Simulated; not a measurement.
Reactions of C₂H₇AlOSn (`C=C[O][AlH][SnH3]`).

Gas-phase electronic energies from the program, PBE0-D4/def2-TZVP geometries. CCSD(T)/CBS adds triple-zeta CCSD(T) − MP2 to the extrapolated MP2 energy (def2 sets, frozen cores). This one scheme is used for every species. Elements past krypton have def2 core potentials. For Sn outer-core shells are correlated without core-valence functions, which leaves a few kJ/mol of doubt a bond. One conformer a species, not always the lowest.

```tsv
reaction	CCSD/CBS(def2) (eV)	CCSD(T)/CBS(def2) (eV)
`C=C[O][AlH][SnH3]` + `Fc1ccccc1` → `C=C[O][AlH][F]` + `[SnH3][c]1ccccc1`	-2.03	-2.04
`C=C[O][AlH][SnH3]` + `O[Si](F)(F)F` → `F[Si](F)(F)[SnH3]` + `C=C[O][AlH][OH]`	0.08	0.07
`C=C[O][AlH][SnH3]` + `FCS` → `FC[S][SnH3]` + `C=C[O][AlH2]`	-0.11	-0.12
`C=C[O][AlH][SnH3]` + `[F][Al]([SiH3])[Cl]` → `[SiH3][Al]([Cl])[SnH3]` + `C=C[O][AlH][F]`	0.00	0.01
`C=C[O][AlH][SnH3]` + H–F → `[F][SnH3]` + `C=C[O][AlH2]`	-0.05	-0.03
`C=C[O][AlH][SnH3]` + `C=[C](O)[AlH2]` → `C=[C]([AlH2])[SnH3]` + `C=C[O][AlH][OH]`	-1.59	-1.59
`C=C[O][AlH][SnH3]` + `CCS` → `CC[S][SnH3]` + `C=C[O][AlH2]`	-0.10	-0.12
`C=C[O][AlH][SnH3]` + `CSS` → `CS[S][SnH3]` + `C=C[O][AlH2]`	-0.16	-0.18
`C=C[O][AlH][SnH3]` + `CB(C)S` → `[CH3][AlH][SnH3]` + `C=COB(C)S`	0.31	0.30
`C=C[O][AlH][SnH3]` + `CO[SiH3]` → `CO[SiH2][SnH3]` + `C=C[O][AlH2]`	0.28	0.27
```

Largest T1 diagnostic: 0.014, for `C=C[O][AlH][SnH3]`.

Wall-clock times of runs on species here: PBE0-D4/def2-TZVP vibrational analysis (18 runs), 1.2 s to 4.7 min each. They ran on 2 to 4 threads of various Arm Neoverse and Intel Xeon processors (where recorded), plus one NVIDIA H100 GPU for one of the runs. Some shared hosts and GPUs; development build.
